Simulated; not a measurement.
`[F][Zn][CH2]S` + CH₄ → `[CH3][Zn][CH2]S` + H–F  (formal exchange of groups at a Zn–F bond)

Program: an electronic-structure code. Geometries: PBE0-D4/def2-TZVP. ΔE: electronic, gas phase. CCSD(T)/CBS is the MP2 limit (def2-TZVPP, def2-QZVPP) plus CCSD(T) − MP2 in def2-TZVPP, frozen cores. This one scheme is used for every species. DFT in def2-TZVPP. B3LYP here is the variant with VWN-RPA as its local correlation; programs differ in this. Scalar relativity is left out up to krypton. One conformer a species, not always the lowest.

CCSD(T)/CBS gives +101.0 kJ/mol.

Problem. Another level gave +99.9 kJ/mol. Which?
A. ωB97X-V/def2-TZVPP
B. MP2/def2-TZVPP
C. B3LYP/def2-TZVPP
D. PBE-D4/def2-TZVPP

Solution. D. PBE-D4 99.9, ωB97X-V 108.6, B3LYP 113.2, MP2/def2-TZVPP 93.5 kJ/mol.

Largest T1 diagnostic among the species: 0.016.

In def2-TZVPP, CCSD(T) changes the Hartree–Fock value by −28.5 kJ/mol (the triples alone add −3.7 kJ/mol) and MP2 changes it by −32.7 kJ/mol. The D4 term adds −4.1 kJ/mol with B3LYP and −2.3 kJ/mol with PBE0; it sums over pairs of atoms, weighted by their polarisabilities, and B3LYP, whose exchange is more repulsive, gets the larger term.

CCSD(T)/CBS has its own doubt, a few kJ/mol, so smaller differences from it don't rank the levels.

Wall-clock times of runs on species here (2 to 10 atoms): CCSD(T)/def2-TZVPP single point (2 runs), 0.25 to 0.55 s each on 2 threads; PBE0-D4/def2-TZVP relaxation (4 runs), 0.76 to 22 s each on 2 to 4 threads. The processor was AMD EPYC 7B13 (where recorded). Some hosts were shared, so the times are rough. The program was a development build.
